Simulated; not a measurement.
Kinetic energies: the exact non-interacting value of the Kohn-Sham orbitals and orbital-free approximations, as 100 (|E| - |E exact|)/|E exact|, negative where the magnitude is too small. Species: Sb [Kr] 4d10 5s2 5p3; Xe [Xe]. All-electron calculation, non-relativistic Kohn-Sham, LDA (Slater exchange, Perdew-Wang correlation), spin-polarised, spherical densities, point nucleus. Program: a radial shooting solver on a logarithmic mesh with Libxc functionals. Every spin shell is full or empty, so the densities are truly spherical. Functionals are evaluated on that one density, not self-consistently.

functional,Sb,Xe
exact (hartree),6306.91,7225.10
Thomas-Fermi,-5.26,-5.19
von Weizsacker,-58.76,-59.52
TF + vW/9,-0.68,-0.69
TF + vW/5,+2.99,+2.91
APBEK,+0.12,+0.10
revAPBEK,+0.29,+0.27
Perdew 92,-0.67,-0.68
Thakkar,-0.58,-0.62
LKT,+19.01,+18.58
PG1,+14.92,+14.57

Cost: of two timed runs behind this, the shorter needed 0.32 s of wall time and the longer 0.33 s, on one thread (processor not recorded).
